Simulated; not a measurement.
A set of 12 reactions (isomerisation), with CCSD(T)/CBS values in kJ/mol:

```csv
reaction,ΔE
`C[Si](O)(F)Cl` → `O[SiH2]C(F)Cl`,447.3
`OC[SiH2]O[SiH3]` → `CO[SiH](O)[SiH3]`,-9.7
`CC(O)(F)[SiH2]F` → `FCOC(F)[SiH3]`,251.3
`FC[SiH]1CC1` → `C=C(C)[SiH2]F`,-255.5
`C#CC(C)OC` → `C=CC1(C)CO1`,-52.3
`OCC[SiH2]S` → `OCSC[SiH3]`,110.5
`C#CC(C)OC` → `C#CCOCC`,3.4
`C[CH2][Al]([F])[SiH3]` → `[CH3][Al]([F])[CH2][SiH3]`,-68.5
`C=C(F)C[SiH3]` → `C[C@@H]1C[Si@@H]1F`,-145.0
`[SiH3]OC1CO1` → `C1OC[SiH2]O1`,-87.9
`FB(Cl)O[SiH3]` → `B[Si](O)(F)Cl`,125.8
`IC1C=CC1` → `C=CC(=C)I`,-35.3
```

Calculated with an electronic-structure code (gas phase, PBE0-D4/def2-TZVP geometries, no zero-point term in ΔE). CBS: MP2 limit from def2 TZ/QZ plus the TZ coupled-cluster correction, frozen cores. This one scheme is used for every species. Functionals use def2-TZVPP. B3LYP here is the variant with VWN-RPA as its local correlation; programs differ in this. def2 core potentials past Kr. For I outer-core shells are correlated without core-valence functions, which leaves a few kJ/mol of doubt a bond. Each species was taken in one conformer, which may not be the lowest.

(1) Give the mean, mean absolute and largest difference (level minus CCSD(T)/CBS, kJ/mol) for: PBE-D4, PBE0-D4, B3LYP-D4, ωB97X-V, ωB97M-V, PBE0, B3LYP, MP2/def2-TZVPP, SCS-MP2/def2-TZVPP, CCSD/def2-TZVPP, CCSD(T)/def2-TZVPP, MP2/def2-QZVPP, SCS-MP2/def2-QZVPP, CCSD/CBS(def2). (An estimate is asked.)

The largest T1 diagnostic in the set is 0.013, for `C1OC[SiH2]O1` (customary mark 0.02).

CCSD(T)/CBS is a level of theory with its own doubt, and the functionals carry their triple-zeta basis error, so these figures describe this set and don't rank the functionals.

Answers

(1) Computed: 
| level | mean | mean absolute | largest |
| --- | --- | --- | --- |
| PBE-D4 | -2.1 | 14.2 | 35.8 |
| PBE0-D4 | -0.3 | 10.1 | 29.6 |
| B3LYP-D4 | -1.0 | 7.2 | 17.7 |
| ωB97X-V | 0.2 | 8.2 | 20.0 |
| ωB97M-V | 1.1 | 5.5 | 15.4 |
| PBE0 | -0.2 | 10.9 | 31.0 |
| B3LYP | -0.8 | 9.0 | 18.3 |
| MP2/def2-TZVPP | 2.3 | 5.5 | 11.2 |
| SCS-MP2/def2-TZVPP | 1.6 | 3.9 | 10.7 |
| CCSD/def2-TZVPP | 1.4 | 3.2 | 9.0 |
| CCSD(T)/def2-TZVPP | 0.7 | 3.4 | 9.8 |
| MP2/def2-QZVPP | 1.8 | 6.4 | -15.9 |
| SCS-MP2/def2-QZVPP | 1.3 | 4.2 | -7.8 |
| CCSD/CBS(def2) | 0.7 | 1.7 | 3.9 |

Wall times of runs on species here (8 to 14 atoms): PBE-D4/def2-TZVPP single point (23 runs), 1.1 to 5 s each on 2 to 4 threads; B3LYP-D4/def2-TZVPP single point (23 runs), 1.9 to 10 s each on 2 to 4 threads; B97M-V/def2-TZVPP single point (8 runs), 4.4 to 15 s each on 2 to 4 threads; CCSD(T)/def2-QZVPP single point, 17 s on one NVIDIA H100 GPU, with 2 threads; PBE0-D4/def2-TZVP relaxation (23 runs), 9.5 s to 5.7 min each on 2 to 4 threads; CCSD(T)/def2-TZVPP single point (23 runs), 5 s to 19 min each on 2 to 4 threads, plus one NVIDIA H100 GPU for one of the runs. They ran on various AMD EPYC, Arm Neoverse and Intel Xeon processors (where recorded). Some hosts and some GPUs were shared with other jobs. The program was a development build.
